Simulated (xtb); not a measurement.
xtb input (GFN2-xTB):

```bash
xtb mol.xyz --gfn 2 --sp --chrg -1 --uhf 1
```
mol.xyz:
```
3

Na    -0.63922233    -0.48601573    -0.51518672
O      0.71161054     0.53681843     0.57326082
H      1.33856133     1.05162562     1.08096734
```

End of the output:

```
         :::::::::::::::::::::::::::::::::::::::::::::::::::::
         ::                     SUMMARY                     ::
         :::::::::::::::::::::::::::::::::::::::::::::::::::::
         :: total energy              -4.874751794643 Eh    ::
         :: gradient norm              0.016680495213 Eh/a0 ::
         :: HOMO-LUMO gap              2.636880729673 eV    ::
         ::.................................................::
         :: SCC energy                -4.894006975674 Eh    ::
         :: -> isotropic ES            0.246119131934 Eh    ::
         :: -> anisotropic ES         -0.020733608467 Eh    ::
         :: -> anisotropic XC         -0.001905790293 Eh    ::
         :: -> dispersion             -0.000482565367 Eh    ::
         :: repulsion energy           0.019255181031 Eh    ::
         :: add. restraining           0.000000000000 Eh    ::
         :: total charge              -1.000000000000 e     ::
         :::::::::::::::::::::::::::::::::::::::::::::::::::::

           -------------------------------------------------
          |                Property Printout                |
           -------------------------------------------------

    * Orbital Energies and Occupations

         #    Occupation            Energy/Eh            Energy/eV
      -------------------------------------------------------------
         1        2.0000           -0.3229865              -8.7889
         2        2.0000           -0.1922544              -5.2315
         3        2.0000           -0.0710143              -1.9324
         4        2.0000           -0.0710117              -1.9323
         5        1.0000            0.0697945               1.8992 (HOMO)
         6                          0.1666981               4.5361 (LUMO)
         7                          0.1667103               4.5364
         8                          0.3098005               8.4301
         9                          0.5649358              15.3727
      -------------------------------------------------------------
                  HL-Gap            0.0969036 Eh            2.6369 eV
             Fermi-level            0.0588188 Eh            1.6005 eV

     #   Z          covCN         q      C6AA      α(0)
     1  11 Na       0.655    -0.141   135.645    40.959
     2   8 O        1.460    -0.907    34.100     7.871
     3   1 H        0.806     0.049     2.376     2.421

 Mol. C6AA /au·bohr⁶  :        295.292842
 Mol. C8AA /au·bohr⁸  :      23765.732258
 Mol. α(0) /au        :         51.250781

Wiberg/Mayer (AO) data.
largest (>0.10) Wiberg bond orders for each atom

 ---------------------------------------------------------------------------
Note: The following floating-point exceptions are signalling: IEEE_DENORMAL
normal termination of xtb
     #   Z sym  total        # sym  WBO       # sym  WBO       # sym  WBO
 ---------------------------------------------------------------------------
     1  11 Na   0.284 --     2 O    0.288
     2   8 O    1.291 --     3 H    1.002     1 Na   0.288
     3   1 H    0.998 --     2 O    1.002
 ---------------------------------------------------------------------------

Topologies differ in total number of bonds
Writing topology from bond orders to xtbtopo.mol

molecular dipole:
                 x           y           z       tot (Debye)
 q only:       -0.927      -0.694      -0.746
   full:        0.226       0.190       0.183       0.883
molecular quadrupole (traceless):
                xx          xy          yy          xz          yz          zz
 q only:       -0.607      -1.725       0.405      -1.855      -1.389       0.202
  q+dip:       -1.336      -3.798       0.889      -4.082      -3.058       0.447
   full:       -1.403      -3.920       0.952      -4.240      -3.155       0.451

           -------------------------------------------------
          | TOTAL ENERGY               -4.874751794643 Eh   |
          | GRADIENT NORM               0.016680495213 Eh/α |
          | HOMO-LUMO GAP               2.636880729673 eV   |
           -------------------------------------------------

------------------------------------------------------------------------
------------------------------------------------------------------------
 total:
 SCF:
```
